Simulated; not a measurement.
Cost and result up the ladder for Ag(CO)F (AgCOF) (4 atoms). Total charge 0; singlet. Geometry: PBE-D4/def2-TZVP.

```xyz
4

Ag   -0.148   -0.603   -0.439
C     0.215    0.929    0.658
O     0.439    1.831    1.318
F    -0.506   -2.158   -1.537
```

The program on 4 threads of Arm Neoverse V1 on a shared host. Times are rough, and most runs start from the orbitals of an earlier one. ωB97M-V/def2-TZVP serves as the yardstick here, not as an exact answer. Differences are given only for rows in sets of like size (and for xTB, whose basis is part of the method), since another set adds its own error. Binding counts from free atoms at the same level (Ag doublet, C triplet, O triplet, F doublet; other spins of the atoms weren't run), without zero-point energy or a counterpoise term.

In the def2 sets Ag takes a core potential; there is no spin–orbit coupling. B3LYP takes the VWN-RPA correlation. Correlated methods freeze 3 core orbitals; core or outer-core shells of Ag are correlated, in sets that lack core-valence functions.

Correlated methods converge slowly with the basis.

```csv
level,functions,wall time,binding energy per atom (eV),difference from ωB97M-V/def2-TZVP (eV),remarks
PBE-D4/def2-SVP,73,0.5 s,4.30,–,–
PBE0-D4/def2-SVP,73,0.75 s,3.95,–,–
MP2/def2-TZVP,133,0.85 s,4.19,0.19,test for broken spin undecided
B3LYP-D4/def2-TZVP,133,1 s,3.93,-0.07,–
PBE-D4/def2-TZVP (with forces),133,1.1 s,4.26,0.26,–
BHLYP-D4/def2-TZVP,133,1.1 s,3.56,-0.44,–
PBE-D4/def2-TZVPD,157,1.3 s,4.26,0.26,–
PBE0-D4/def2-TZVPD,157,1.6 s,3.94,-0.06,–
B2PLYP/def2-TZVP,133,1.9 s,3.97,-0.03,test for broken spin undecided
RPA@PBE/def2-TZVP,133,2 s,3.65,-0.35,–
r2SCAN-D4/def2-TZVPD,157,2.5 s,4.07,0.07,–
B97M-V/def2-TZVP,133,3.5 s,3.98,-0.02,–
ωB97M-V/def2-TZVP,133,3.7 s,4.00,0.00,–
CCSD(T)/def2-TZVPP,149,41 s,3.86,-0.14,test for broken spin undecided
```
